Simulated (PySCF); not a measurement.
## Mass spectrum arithmetic for Ti(C5H4Me)(OEt)3

Species: Ti(C5H4Me)(OEt)3, `CC[O][Ti+]1234([O]CC)([O]CC)<-[cH]5[cH]->1[cH]->2[c-]->3(C)[cH]->45`.

All values are calculated from tables of isotopes.

Q: Find the molar and monoisotopic masses of C12H22O3Ti.

A: For C12H22O3Ti, with standard atomic weights, 1 × 47.867 + 12 × 12.011 + 22 × 1.008 + 3 × 15.999 = 262.172 g/mol. From the most abundant isotopes (48Ti, 12C, 1H, 16O), 1 × 47.947946 + 12 × 12.000000 + 22 × 1.007825 + 3 × 15.994915 = 262.1048 u.

Q: What cluster does the molecular ion M+• show when like nominal masses merge?

A: 
```json
{"nominal mass": "260", "m/z (centroid)": "260.1090", "relative intensity": "11.0"}
{"nominal mass": "261", "m/z (centroid)": "261.1087", "relative intensity": "11.4"}
{"nominal mass": "262", "m/z (centroid)": "262.1044", "relative intensity": "100.0"}
{"nominal mass": "263", "m/z (centroid)": "263.1065", "relative intensity": "20.5"}
{"nominal mass": "264", "m/z (centroid)": "264.1032", "relative intensity": "9.3"}
{"nominal mass": "265", "m/z (centroid)": "265.1058", "relative intensity": "1.1"}
{"nominal mass": "266", "m/z (centroid)": "266.1078", "relative intensity": "0.1"}
```

Lines under 0.1 % of the tallest are left out. One electron mass, 0.00055 u, is taken off. Abundances used (%; other tables differ somewhat): 46Ti 8.25, 47Ti 7.44, 48Ti 73.72, 49Ti 5.41, 50Ti 5.18; 12C 98.93, 13C 1.07; 1H 99.9885, 2H 0.0115; 16O 99.757, 17O 0.038, 18O 0.205.

Q: Which m/z would the protonated, sodiated and deprotonated molecule have?

A: [M+H]+ 263.1121, [M+Na]+ 285.0941, [M−H]− 261.0976, for the monoisotopic species (arithmetic only; whether such ions form is another matter).

Q: Protons, neutrons, electrons, and exact less nominal mass of the monoisotopic species?

A: 140 protons, 122 neutrons and 140 electrons; 262.1048 − 262 = +0.1048 u.

Q: Give the mass fraction of each element.

A: Ti 18.26 %, C 54.98 %, H 8.46 %, O 18.31 %.

Q: Which singly substituted isotopologues are there?

A: Intensity in % of the monoisotopic species:

```json
{"isotope": "46Ti", "mass shift (u)": "-1.99531", "m/z": "260.1090", "intensity (%)": "11.19"}
{"isotope": "47Ti", "mass shift (u)": "-0.99618", "m/z": "261.1081", "intensity (%)": "10.09"}
{"isotope": "49Ti", "mass shift (u)": "+0.99992", "m/z": "263.1042", "intensity (%)": "7.34"}
{"isotope": "13C", "mass shift (u)": "+1.00335", "m/z": "263.1076", "intensity (%)": "12.98"}
{"isotope": "17O", "mass shift (u)": "+1.00422", "m/z": "263.1085", "intensity (%)": "0.11"}
{"isotope": "2H", "mass shift (u)": "+1.00628", "m/z": "263.1106", "intensity (%)": "0.25"}
{"isotope": "50Ti", "mass shift (u)": "+1.99684", "m/z": "264.1011", "intensity (%)": "7.03"}
{"isotope": "18O", "mass shift (u)": "+2.00425", "m/z": "264.1085", "intensity (%)": "0.62"}
```

Species under 0.02 % are left out.

Q: What share of all molecules is the monoisotopic species?

A: 0.7372 × 0.9893^12 × 0.999885^22 × 0.99757^3 = 64.16 %.

The PBE0-D3(BJ)/def2-SVP geometry optimisation behind this (38 atoms in its input) lasted 37 min of wall time on 2 threads of Intel Xeon 6975P-C, with a peak memory of 3.7 GiB. The host was shared with other jobs, which can slow a run.
